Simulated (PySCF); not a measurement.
C7H13P.
SMILES with atom numbers: `[CH2:1]=[CH:2][PH:3][CH:4]1[CH2:5][CH2:6][CH2:7][CH2:8]1`

Cartesian coordinates in Å at the PBE0-D3(BJ)/def2-SVP level; atoms count from 1:
```
atom  x, y, z in Å
C1     3.6829    0.4147    0.6520
C2     2.6648    0.4061   -0.2138
P3     1.5230   -0.9760   -0.5362
C4    -0.0746   -0.2715    0.1155
C5    -1.2064   -1.2987    0.1558
C6    -2.4626   -0.4368    0.3142
C7    -2.1523    0.8822   -0.4283
C8    -0.6543    0.8215   -0.7880
H9     3.8763   -0.4282    1.3240
H10    4.3703    1.2643    0.7168
H11    2.5252    1.2745   -0.8713
H12    1.8771   -1.7600    0.6054
H13    0.0896    0.1347    1.1287
H14   -1.2323   -1.8473   -0.8026
H15   -1.0885   -2.0458    0.9558
H16   -2.6390   -0.2377    1.3831
H17   -3.3651   -0.9391   -0.0650
H18   -2.7700    1.0023   -1.3309
H19   -2.3692    1.7502    0.2124
H20   -0.5271    0.5193   -1.8423
H21   -0.1440    1.7889   -0.6683
```

NICS is the negative of the GIAO shielding at a point without a nucleus: at the ring centre (0) and 1 Å above and below it (1); zz is the component along the ring normal. Level: GIAO PBE0/pcSseg-1 (PySCF, non-relativistic, gas phase) on the PBE0-D3(BJ)/def2-SVP geometry, one conformer.

Ring bond lengths (Å), with Mayer bond orders in brackets: C4–C5 1.529 (0.98), C5–C6 1.532 (1.04), C6–C7 1.545 (1.02), C7–C8 1.542 (1.03), C8–C4 1.532 (0.99).

Task: What do the NICS probes read (ppm)?

Result: 
```json
{"ring": "C4–C5–C6–C7–C8", "type": "5-membered carbocycle; formal bonds all single", "NICS(0)": "-5.7", "NICS(1), two faces": "-4.3 / -4.2", "NICS(1)zz, two faces": "-4.0 / -4.3", "rms pucker (Å)": "0.18", "centre to ring atoms, mean (Å)": "1.28"}
```

Task: What can be read from them?

Result: 
- C4–C5–C6–C7–C8: mean NICS(1)zz -4.1 ppm, shielded. C4, C5, C6, C7, C8 have four or more neighbours, and the NICS criterion for π rings isn't applied.

Task: Give the inner angles of the rings and the Hirshfeld charges of the ring atoms.

Result: 
- C4–C5–C6–C7–C8: C4 102.4° (-0.068 e), C5 103.4° (-0.073 e), C6 105.4° (-0.067 e), C7 105.9° (-0.066 e), C8 105.0° (-0.072 e); sum 522.1° against 540° for a flat convex ring.

Task: How do the values depend on the level or the medium?

Result: 
| level | NICS(0), C4–C5–C6–C7–C8 | mean NICS(1)zz, C4–C5–C6–C7–C8 |
| --- | --- | --- |
| PBE0/pcSseg-1, gas | -5.7 | -4.1 |
| wB97X-D/pcSseg-1, gas | -5.5 | -3.9 |
| PBE0/pcSseg-1, IEF-PCM dichloromethane | -5.7 | -4.1 |
| PBE0/pcSseg-1, IEF-PCM water | -5.7 | -4.1 |

The geometry is the same throughout; the continuum's cavity takes Bondi-type radii × 1.2.

Wall time of the runs with 21 atoms in the input: PBE0/pcSseg-1 NMR shielding (3 runs), 26 to 31 s each; wB97X-D/pcSseg-1 NMR shielding, 32 s. They ran on one thread of Intel Xeon 6975P-C. Each time covers all that its run computed. The hosts were shared, so the times are rough.
